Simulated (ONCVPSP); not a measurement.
**Before and after: ONCV potential for Am**

* Element: Am
* Generator: ONCVPSP 4.0.1
* Type: optimised norm-conserving Vanderbilt (ONCV)
* Functional: PBE
* Relativity: scalar-relativistic
* Frozen core: [Xe] 4f14 5d10 6s2
* Valence charge: 15
* Reference configuration: 5f7 6p6 7s2
* Partial waves: 7s: rc 3.15 bohr, ncon 3, nbas 7, qcut 1.7 1/bohr, 1 projector; 6p: rc 2.70 bohr, ncon 4, nbas 7, qcut 5.5 1/bohr, 2 projectors, debl 0.5 Ha; d scattering state at 0.27 Ha: rc 3.15 bohr, ncon 4, nbas 7, qcut 3.5 1/bohr, 3 projectors, debl 3.3 Ha; 5f: rc 1.75 bohr, ncon 4, nbas 9, qcut 8.4 1/bohr, 3 projectors, debl 0.4 Ha
* Local potential: polynomial inside 1.45 bohr (lpopt 5, dvloc0 0 Ha)
* Core correction: Teter function, fcfact 5.75, rcfact 1.65

In the p channel the program set the typed energies aside and used -0.840, 0.250 Ha. In the d channel the program set the typed energies aside and used 0.050, 3.350, 6.650 Ha.

Change: s: qcut 1.5; p: qcut 4.9; d: qcut 3.1; f: qcut 7.4.

Cutoffs: the cutoffs (Ha) at which the residual kinetic energy of the hardest occupied pseudo-wave falls to 1 and 0.1 mHa per electron; they do not see the model core or the augmentation charge, which bear on the density cutoff. Errors are all-electron minus pseudo energies relative to the spin-unpolarised reference configuration.

Problem. Predict the effect on cutoff, ghosts and configuration errors.

Solution. The potential gets harder (33 Ha and 55 Ha → 56 Ha and 113 Ha); the bound ghosts move from s to f, s; of the 3 tests that both files solve, the error grows in 0 and shrinks in 1 by more than 15 % and 0.3 meV (median size 10.0 → 9.0 meV).

| quantity | base | changed |
| --- | --- | --- |
| cutoff, loose | 33 Ha | 56 Ha |
| cutoff, tight | 55 Ha | 113 Ha |
| loose cutoff by channel | s 2.2 Ha, p 5.4 Ha, f 33 Ha | s 4.2 Ha, p 5.2 Ha, f 56 Ha |
| bound ghosts | s | s, f |
| GHOST(+) flags under 300 eV | f at 172.0 eV, d at 281.3 eV | p at 66.9 eV, d at 238.3 eV |
| tests with a reliable result | 3 of 4 | 3 of 4 |
| error for 5f7 6p6 7s1, meV [ΔE 6.39 eV] | -10 | -9.0 |
| error for 5f7 6p6 7s0, meV [ΔE 18.27 eV] | -49 | -43 |
| error for 5f7 6p6 6d1 7s1, meV [ΔE 2.72 eV] | -5.9 | -3.7 |
| s: phases at 3.19 bohr within 0.05 rad from the reference energy up to (Ha; the scan ends near 5) | 1.4 | 1.4 |
| p: phases at 2.73 bohr within 0.05 rad from the reference energy up to (Ha; the scan ends near 5) | 2.5 | 2.3 |
| d: phases at 3.19 bohr within 0.05 rad from the reference energy up to (Ha; the scan ends near 5) | to the end of the scan | to the end of the scan |
| f: phases at 1.78 bohr within 0.05 rad from the reference energy up to (Ha; the scan ends near 5) | to the end of the scan | to the end of the scan |
| rms error of d²Exc/dni dnj with the model core, mHa | 2.11 | 2.12 |

 A true bound ghost makes a file unfit for plane-wave use even where its test errors are small: the radial tests pick states by their node count and pass the ghost by.

The phases are scanned on a grid, which can step over a narrow ghost, so a range of agreement may be shorter than given.

Run times: of two timed runs behind this, the shorter took 11 s of wall time and the longer 12 s, on one thread (processor not recorded).
